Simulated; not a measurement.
Computed with an electronic-structure code on PBE0-D4/def2-TZVP structures; ΔE is electronic, products minus reactants. CBS: MP2 limit from def2 TZ/QZ plus the TZ coupled-cluster correction, frozen cores. This one scheme is used for every species. DFT in def2-TZVPP. B3LYP here is the variant with VWN-RPA as its local correlation; programs differ in this. HSE06 is defined as in plane-wave codes. def2 core potentials past Kr. For Mo outer-core shells are correlated without core-valence functions, which leaves a few kJ/mol of doubt a bond. One conformer a species, not always the lowest.

Consider the ligand exchange at a Mo–C bond: `[CH3][Mo](=[NH])(=[NH])[Cl]` + HCl → `[NH]=[Mo](=[NH])([Cl])[Cl]` + CH₄.

| level | ΔE (kcal/mol) | difference from CCSD(T)/CBS |
| --- | --- | --- |
| PBE-D4 | -34.1 | -1.3 |
| PBE0-D4 | -33.6 | -0.8 |
| B3LYP-D4 | -34.6 | -1.8 |
| ωB97M-V | -32.7 | 0.1 |
| B2PLYP | -35.5 | -2.7 |
| revPBE | -34.5 | -1.7 |
| BLYP | -35.2 | -2.4 |
| r2SCAN | -35.3 | -2.5 |
| HSE06 | -33.8 | -1.0 |
| CAM-B3LYP | -33.9 | -1.1 |
| RPA@PBE/def2-TZVPP | -31.2 | 1.6 |
| CCSD/def2-SVP | -32.9 | -0.1 |
| HF/def2-TZVPP | -34.2 | -1.4 |
| CCSD/def2-TZVPP | -31.3 | 1.5 |
| CCSD(T)/def2-TZVPP | -32.0 | 0.8 |
| HF/CBS(def2) | -34.4 | -1.6 |
| CCSD(T)/CBS | -32.8 | 0 |

Largest T1 diagnostic among the species: 0.021, so the coupled-cluster value is less sure than usual.

Leaving LDA and LC-ωPBE aside and taking each functional with its dispersion term where it has one, the values, not all of them listed here, spread over 3.5 kcal/mol, from B97M-V to ωB97M-V. LDA lies +1.1 kcal/mol from PBE without D4. From r2SCAN to r2SCAN0 (25 % exact exchange), in def2-TZVPP and without D4, ΔE moves by +0.9 kcal/mol. At CCSD(T), def2-SVP lies −0.8 kcal/mol from the extrapolated value and def2-TZVPP +0.8 kcal/mol.

CCSD(T)/CBS has its own doubt, a few kJ/mol and more with outer-core shells, so smaller differences from it don't rank the levels.

Wall times of runs on species here (2 to 10 atoms): PBE-D4/def2-TZVPP single point (4 runs), 0.25 to 4.6 s each; B3LYP-D4/def2-TZVPP single point (4 runs), 0.25 to 9.5 s each; B97M-V/def2-TZVPP single point (4 runs), 0.7 to 18 s each; CCSD(T)/def2-SVP single point (4 runs), 0.1 to 15 s each; PBE0-D4/def2-TZVP relaxation (4 runs), 0.65 to 51 s each; PBE0-D4/def2-TZVP vibrational analysis (4 runs), 1.5 s to 3.1 min each. They ran on 2 to 4 threads of Arm Neoverse N1 or Intel Xeon 6975P-C (where recorded). Some hosts were shared with other jobs. The program was a development build.
